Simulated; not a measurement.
Species: platinum atom, Pt, net charge 0, triplet state.

Property: ionisation energy (to the doublet state of charge +1; each state is the SCF solution reached for its spin; the UHF <S^2> is 0.91 for the doublet (pure: 0.75)), in eV. Cores are frozen in MP2, double hybrids, RPA and coupled cluster. Open shells: UHF or UKS. Spin-orbit coupling is left out. Frozen are the shells of the preceding noble gas and the d and f shells that filled before the atom's block. Past Kr the def2 sets carry scalar-relativistic core potentials. CBS marks a two-point X^-3 extrapolation of the correlation energy; Hartree-Fock from the larger set.

```tsv
level	program	ionisation energy (eV)
HF/def2-SVPD	unnamed code	7.58
HF/def2-QZVPPD	unnamed code	7.57
B3LYP/def2-TZVPD	unnamed code	9.24
B2PLYP/def2-TZVPD	unnamed code	8.92
MP2/CBS(def2-TZVPPD,def2-QZVPPD)	unnamed code	…
RI-MP2/def2-QZVPPD	unnamed code	8.97
SCS-MP2/def2-QZVPPD	unnamed code	8.75
CCSD/def2-TZVPPD	unnamed code	…
CCSD(T)/def2-SVPD	unnamed code	…
CCSD(T)/CBS(def2-TZVPPD,def2-QZVPPD)	unnamed code	8.90
```

Q: Some entries are withheld; supply them.

A: 
- MP2/CBS(def2-TZVPPD,def2-QZVPPD), ionisation energy (eV): 9.05
- CCSD/def2-TZVPPD, ionisation energy (eV): 8.63
- CCSD(T)/def2-SVPD, ionisation energy (eV): 8.58

The program is a first-principles code.
